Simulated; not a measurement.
Reactions of CH$_{4}$AlN (`C=[N][AlH2]`).

Gas-phase electronic energies from the program, PBE0-D4/def2-TZVP geometries. CBS: MP2 limit from def2 TZ/QZ plus the TZ coupled-cluster correction, frozen cores. This one scheme is used for every species. DFT in def2-TZVPP. For Ge outer-core shells are correlated without core-valence functions, which leaves a few kJ/mol of doubt a bond. Scalar relativity is left out up to krypton. One conformer a species, not always the lowest.

```json
{"reaction": "`C=[N][AlH2]` + `C=C=C=N` → `C=C=C=[N][AlH2]` + `C=N`", "HF/CBS(def2) (kJ/mol)": "-40", "CCSD/CBS(def2) (kJ/mol)": "-35", "ωB97M-V (kJ/mol)": "-32", "PBE0-D4 (kJ/mol)": "-34", "CCSD(T)/CBS(def2) (kJ/mol)": "-35"}
{"reaction": "`C=[N][AlH2]` + `O=C[BH][GeH3]` → `[AlH2][BH][GeH3]` + `C=NC=O`", "HF/CBS(def2) (kJ/mol)": "78", "CCSD/CBS(def2) (kJ/mol)": "90", "ωB97M-V (kJ/mol)": "96", "PBE0-D4 (kJ/mol)": "84", "CCSD(T)/CBS(def2) (kJ/mol)": "94"}
{"reaction": "`C=[N][AlH2]` + `NCS` → `[AlH2][NH]CS` + `C=N`", "HF/CBS(def2) (kJ/mol)": "-20", "CCSD/CBS(def2) (kJ/mol)": "-27", "ωB97M-V (kJ/mol)": "-25", "PBE0-D4 (kJ/mol)": "-24", "CCSD(T)/CBS(def2) (kJ/mol)": "-28"}
{"reaction": "`C=[N][AlH2]` + `CCCSCC` → `C=[N][AlH][CH2]C` + `CCCS`", "HF/CBS(def2) (kJ/mol)": "-27", "CCSD/CBS(def2) (kJ/mol)": "-27", "ωB97M-V (kJ/mol)": "-27", "PBE0-D4 (kJ/mol)": "-26", "CCSD(T)/CBS(def2) (kJ/mol)": "-25"}
{"reaction": "`C=[N][AlH2]` + `N=C[SiH3]` → `[AlH2]/[N]=C\\[SiH3]` + `C=N`", "HF/CBS(def2) (kJ/mol)": "2", "CCSD/CBS(def2) (kJ/mol)": "-1", "ωB97M-V (kJ/mol)": "-1", "PBE0-D4 (kJ/mol)": "-3", "CCSD(T)/CBS(def2) (kJ/mol)": "-3"}
{"reaction": "`C=[N][AlH2]` + `C[BH][GeH3]` → `C[B]([AlH2])[GeH3]` + `C=N`", "HF/CBS(def2) (kJ/mol)": "122", "CCSD/CBS(def2) (kJ/mol)": "106", "ωB97M-V (kJ/mol)": "111", "PBE0-D4 (kJ/mol)": "99", "CCSD(T)/CBS(def2) (kJ/mol)": "104"}
{"reaction": "`C=[N][AlH2]` + `N[SiH]([SiH3])O[SiH3]` → `C=[N][AlH][NH2]` + `[SiH3]O[SiH2][SiH3]`", "HF/CBS(def2) (kJ/mol)": "-24", "CCSD/CBS(def2) (kJ/mol)": "-23", "ωB97M-V (kJ/mol)": "-18", "PBE0-D4 (kJ/mol)": "-18", "CCSD(T)/CBS(def2) (kJ/mol)": "-22"}
{"reaction": "`C=[N][AlH2]` + `C1N[SiH2]1` → `[AlH2][N]1C[SiH2]1` + `C=N`", "HF/CBS(def2) (kJ/mol)": "-38", "CCSD/CBS(def2) (kJ/mol)": "-38", "ωB97M-V (kJ/mol)": "-34", "PBE0-D4 (kJ/mol)": "-32", "CCSD(T)/CBS(def2) (kJ/mol)": "-38"}
```

Largest T1 diagnostic: 0.018, for `O=C[BH][GeH3]`.

Wall-clock times of runs on species here (5 to 18 atoms): PBE0-D4/def2-TZVPP single point (21 runs), 0.8 to 7.5 s each on 2 to 4 threads, plus one NVIDIA H100 GPU for 2 of the runs; wB97M-V/def2-TZVPP single point (21 runs), 3.3 to 19 s each on 2 to 4 threads, plus one NVIDIA H100 GPU for 2 of the runs; PBE0-D4/def2-TZVP relaxation (21 runs), 8.5 s to 3.1 min each on 2 to 4 threads, plus one NVIDIA H100 GPU for 2 of the runs; PBE0-D4/def2-TZVP vibrational analysis (17 runs), 11 s to 3.2 min each on 2 to 4 threads. They ran on various AMD EPYC, Arm Neoverse and Intel Xeon processors (where recorded). Some hosts and some GPUs were shared, so the times are rough. The program was a development build.
